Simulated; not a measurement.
Reactions of C3H5ClF2 (`CC(F)C(F)Cl`).

Isolated molecules relaxed with PBE0-D4/def2-TZVP; ΔE leaves out vibrations. CCSD(T)/CBS adds triple-zeta CCSD(T) − MP2 to the extrapolated MP2 energy (def2 sets, frozen cores). This one scheme is used for every species, atoms too. For atomizations the MP2-based limit and the directly extrapolated one differ by several kJ/mol either way, and by 10 to 25 for some Ge, Se and Sn compounds, so smaller differences from it don't rank the levels. DFT in def2-TZVPP. Open shells (•) are unrestricted, without spin–orbit coupling. Spin–orbit coupling would lower the free atoms: a little for C, Cl, F. Elements past krypton have def2 core potentials. For In outer-core shells are correlated without core-valence functions, so the limit isn't a true one: a few kJ/mol of doubt a bond, and 10 to 20 or more in all where bonds break to atoms. Each species was taken in one conformer, which may not be the lowest.

```
                                                                         reaction  HF/CBS(def2) (kJ/mol)  PBE-D4 (kJ/mol)  CCSD/CBS(def2) (kJ/mol)
`C[C@@H](F)[C@H](F)Cl` + `[OH][In]([OH])[SH]` → `C[O][In]([OH])[SH]` + `FCC(F)Cl`                     67               77                       82
                                `C[C@@H](F)[C@H](F)Cl` → 3 C• + Cl• + 2 F• + 5 H•                   3041             4337                     4134
                                   `C[C@@H](F)[C@H](F)Cl` + H₂ → `CCC(F)Cl` + H–F                   -100              -89                     -105
                           `C[C@@H](F)[C@H](F)Cl` + `O=CO` → `O=COC(F)Cl` + `CCF`                     34               42                       47
               `C[C@@H](F)[C@H](F)Cl` + SiH₄ → `F[C@@H]([SiH3])[C@@H](F)Cl` + CH₄                      9               -6                        1
                                 `C[C@@H](F)[C@H](F)Cl` + H₂S → `CC(F)S` + `FCCl`                     25               17                       27
```

**Question.** Give the CCSD(T)/CBS values in the same order. (Estimate.)

**Answer.** The calculation gave: 83, 4205, -102, 47, 0, 26 kJ/mol.

Largest T1 diagnostic: 0.016, for `[OH][In]([OH])[SH]`.

Wall times of runs on species here (2 to 11 atoms): PBE-D4/def2-TZVPP single point (16 runs), 0.1 to 7 s each on 2 to 4 threads; PBE0-D4/def2-TZVPP single point (16 runs), 0.05 to 7 s each on 2 to 4 threads; CCSD(T)/def2-TZVPP single point (16 runs), 0.1 s to 5.8 min each on 2 to 4 threads, plus one NVIDIA H100 GPU for one of the runs; PBE0-D4/def2-TZVP relaxation (15 runs), 0.15 s to 2.2 min each on 2 to 4 threads, plus one NVIDIA H100 GPU for one of the runs; PBE0-D4/def2-TZVP vibrational analysis (14 runs), 0.15 s to 4.3 min each on 2 to 4 threads. They ran on various AMD EPYC, Arm Neoverse and Intel Xeon processors (where recorded). Some hosts and some GPUs were shared with other jobs. The program was a development build.
